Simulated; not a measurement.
All-electron atom: Rf2+ in [Rn] 5f14 6d1 7s1 (not the ground configuration). Method: Dirac Kohn-Sham, BLYP, spin-unpolarised, spherical densities, finite nucleus; open shells fill j = l - 1/2 first; Fermi nuclear charge, rms radius 5.95 fm (estimated from 0.836 A^(1/3) + 0.57 fm); computed with a radial shooting solver on a logarithmic mesh with Libxc functionals.

Normalised radial functions P(r) = r R(r) (large component), r in bohr:

| r | 6d3/2 |
|---|---|
| 0.0008994 | 0.0000 |
| 0.001229 | 0.0001 |
| 0.001679 | 0.0001 |
| 0.002293 | 0.0003 |
| 0.003133 | 0.0005 |
| 0.004314 | 0.0010 |
| 0.005894 | 0.0021 |
| 0.008052 | 0.0042 |
| 0.011 | 0.0085 |
| 0.01503 | 0.0169 |
| 0.02053 | 0.0323 |
| 0.02805 | 0.0582 |
| 0.03832 | 0.0959 |
| 0.05235 | 0.1375 |
| 0.07152 | 0.1568 |
| 0.09771 | 0.1111 |
| 0.1335 | -0.0224 |
| 0.1838 | -0.1810 |
| 0.2511 | -0.1913 |
| 0.3431 | 0.0277 |
| 0.4687 | 0.2877 |
| 0.6403 | 0.2643 |
| 0.8748 | -0.0943 |
| 1.195 | -0.5115 |
| 1.633 | -0.7266 |
| 2.23 | -0.6806 |
| 3.047 | -0.4641 |
| 4.163 | -0.2214 |
| 5.687 | -0.0657 |
| 7.77 | -0.0102 |

6d3/2: eigenvalue -17.701 eV, 3 radial nodes at r = 0.128, 0.333, 0.818 bohr, <r> = 2.23 bohr, 90 % of the charge inside 3.39 bohr.

Timing: the run behind this took 0.24 s of wall time on one thread (processor not recorded).
